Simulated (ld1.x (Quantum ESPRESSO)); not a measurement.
platinum (Pt): RRKJ pseudisation with PBEsol, scalar-relativistic reference atom.

```json
{"Element": "platinum", "Generator": "ld1.x (Quantum ESPRESSO) 7.5", "Type": "norm-conserving RRKJ (Kleinman–Bylander form)", "Functional": "PBEsol", "Relativity": "scalar-relativistic", "Frozen core": "[Kr] 4d10 4f14 5s2", "Valence charge": "16", "Reference configuration": "5p6 5d8 6s0 6p0 (charge +2)", "Partial waves": "6s (bound, empty): rc 2.25 bohr; 5p (bound): rc 1.75 bohr; 5d (bound): rc 1.55 bohr", "Local potential": "all-electron potential smoothed inside 1.60 bohr (lloc = -1)", "Core correction": "none"}
```

All-electron outer shells of the reference configuration (PBEsol, scalar-relativistic, ld1.x):

| shell | level (eV) | outermost node (bohr) | outermost maximum (bohr) |
| --- | --- | --- | --- |
| 4f | -91.16 | – | 0.38 |
| 5p | -76.87 | 0.53 | 0.98 |
| 5d | -25.91 | 0.57 | 1.24 |
| 6s | -22.13 | 1.13 | 2.18 |
| 6p | -14.23 | 1.33 | 2.73 |

Does this generation succeed?

No. ld1.x (Quantum ESPRESSO) 7.5 stopped with "compute_chi: n is too large": the Bessel-function wave could not be built (negative determinant in compute_phi), and the routine for χ then failed on it.

The run behind this lasted 0.61 s of wall time on one thread (processor not recorded).
